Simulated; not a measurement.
Isolated molecules relaxed with PBE0-D4/def2-TZVP; ΔE leaves out vibrations. CCSD(T)/CBS is the MP2 limit (def2-TZVPP, def2-QZVPP) plus CCSD(T) − MP2 in def2-TZVPP, frozen cores. Functionals use def2-TZVPP. B3LYP here is the variant with VWN-RPA as its local correlation; programs differ in this. For Sc outer-core shells are correlated without core-valence functions, which leaves a few kJ/mol of doubt a bond. Scalar relativity is left out up to krypton. One conformer a species, not always the lowest.

`[CH3][Sc]([CH3])[CH3]` + `C=C(F)CS` → `[CH3][Sc]([CH3])[F]` + `C=C(C)CS`  (formal exchange of groups at the Sc–C bond)

```json
{"level": "PBE-D4", "ΔE (kcal/mol)": "-67.7", "difference from CCSD(T)/CBS": "2.2"}
{"level": "r2SCAN-D4", "ΔE (kcal/mol)": "-68.3", "difference from CCSD(T)/CBS": "1.6"}
{"level": "PBE0-D4", "ΔE (kcal/mol)": "-68.6", "difference from CCSD(T)/CBS": "1.3"}
{"level": "B3LYP-D4", "ΔE (kcal/mol)": "-69.1", "difference from CCSD(T)/CBS": "0.8"}
{"level": "ωB97X-V", "ΔE (kcal/mol)": "-69.7", "difference from CCSD(T)/CBS": "0.2"}
{"level": "ωB97M-V", "ΔE (kcal/mol)": "-68.8", "difference from CCSD(T)/CBS": "1.1"}
{"level": "B2PLYP", "ΔE (kcal/mol)": "-70.6", "difference from CCSD(T)/CBS": "-0.7"}
{"level": "PBE", "ΔE (kcal/mol)": "-67.1", "difference from CCSD(T)/CBS": "2.8"}
{"level": "r2SCAN", "ΔE (kcal/mol)": "-68.2", "difference from CCSD(T)/CBS": "1.7"}
{"level": "PBE0", "ΔE (kcal/mol)": "-68.1", "difference from CCSD(T)/CBS": "1.8"}
{"level": "B3LYP", "ΔE (kcal/mol)": "-68.1", "difference from CCSD(T)/CBS": "1.8"}
{"level": "HF/def2-TZVPP", "ΔE (kcal/mol)": "-69.9", "difference from CCSD(T)/CBS": "0.0"}
{"level": "MP2/def2-TZVPP", "ΔE (kcal/mol)": "-74.0", "difference from CCSD(T)/CBS": "-4.1"}
{"level": "SCS-MP2/def2-TZVPP", "ΔE (kcal/mol)": "-72.9", "difference from CCSD(T)/CBS": "-3.0"}
{"level": "CCSD/def2-TZVPP", "ΔE (kcal/mol)": "-70.9", "difference from CCSD(T)/CBS": "-1.0"}
{"level": "CCSD(T)/def2-TZVPP", "ΔE (kcal/mol)": "-71.1", "difference from CCSD(T)/CBS": "-1.2"}
{"level": "HF/def2-QZVPP", "ΔE (kcal/mol)": "-70.0", "difference from CCSD(T)/CBS": "-0.1"}
{"level": "MP2/def2-QZVPP", "ΔE (kcal/mol)": "-73.3", "difference from CCSD(T)/CBS": "-3.4"}
{"level": "SCS-MP2/def2-QZVPP", "ΔE (kcal/mol)": "-72.3", "difference from CCSD(T)/CBS": "-2.4"}
{"level": "HF/CBS(def2)", "ΔE (kcal/mol)": "-70.0", "difference from CCSD(T)/CBS": "-0.1"}
{"level": "MP2/CBS(def2)", "ΔE (kcal/mol)": "-72.8", "difference from CCSD(T)/CBS": "-2.9"}
{"level": "CCSD/CBS(def2)", "ΔE (kcal/mol)": "-69.8", "difference from CCSD(T)/CBS": "0.1"}
{"level": "CCSD(T)/CBS", "ΔE (kcal/mol)": "-69.9", "difference from CCSD(T)/CBS": "0"}
```

Largest T1 diagnostic among the species: 0.014.

From PBE to PBE0 (25 % exact exchange), in def2-TZVPP and without D4, ΔE moves by −1.0 kcal/mol. In def2-TZVPP, CCSD(T) changes the Hartree–Fock value by −1.1 kcal/mol (the triples alone add −0.1 kcal/mol) and MP2 changes it by −4.0 kcal/mol.

CCSD(T)/CBS has its own doubt, a few kJ/mol and more with outer-core shells, so smaller differences from it don't rank the levels.

Wall times of runs on species here (10 to 13 atoms): PBE-D4/def2-TZVPP single point (4 runs), 2.1 to 3.4 s each; B3LYP-D4/def2-TZVPP single point (4 runs), 3.6 to 6.5 s each; wB97X-V/def2-TZVPP single point (4 runs), 6.5 to 10 s each; wB97M-V/def2-TZVPP single point (4 runs), 9.5 to 15 s each; PBE0-D4/def2-TZVP relaxation (4 runs), 23 s to 1.9 min each; CCSD(T)/def2-TZVPP single point (4 runs), 1.8 to 3 min each. They ran on 4 threads of various Arm Neoverse and Intel Xeon processors. The hosts were shared, and the program was a development build.
